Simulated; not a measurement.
Reaction (ligand exchange at the Al–O bond): `[AlH2][O]/C=N\[SiH3]` + `N=CO` → `N=C[O][AlH2]` + `O/C=N/[SiH3]`

Computed with an electronic-structure code on PBE0-D4/def2-TZVP structures; ΔE is electronic, products minus reactants. CCSD(T)/CBS is the MP2 limit (def2-TZVPP, def2-QZVPP) plus CCSD(T) − MP2 in def2-TZVPP, frozen cores. This one scheme is used for every species. Double bonds are as drawn, so ΔE can hold a change between cis and trans. DFT in def2-TZVPP. B3LYP here is the variant with VWN-RPA as its local correlation; programs differ in this. One conformer a species, not always the lowest.

| level | ΔE (kJ/mol) | difference from CCSD(T)/CBS |
| --- | --- | --- |
| PBE-D4 | -2.2 | 0.3 |
| PBE0-D4 | -2.1 | 0.4 |
| B3LYP-D4 | -1.5 | 1.0 |
| B2PLYP | -3.2 | -0.7 |
| PBE | -3.6 | -1.1 |
| B3LYP | -3.7 | -1.2 |
| HF/def2-TZVPP | -4.1 | -1.6 |
| MP2/def2-TZVPP | -2.1 | 0.4 |
| HF/def2-QZVPP | -4.4 | -1.9 |
| CCSD/CBS(def2) | -2.6 | -0.1 |
| CCSD(T)/CBS | -2.5 | 0 |

Largest T1 diagnostic among the species: 0.015.

CCSD(T)/CBS has its own doubt, a few kJ/mol and more with outer-core shells, so smaller differences from it don't rank the levels.

Wall times of runs on species here (6 to 11 atoms): PBE-D4/def2-TZVPP single point (4 runs), 0.9 to 4.9 s each on 2 to 4 threads; CCSD(T)/def2-QZVPP single point, 9.2 min on 2 threads. They ran on various Arm Neoverse processors. The hosts were shared, so the times are rough. The program was a development build.
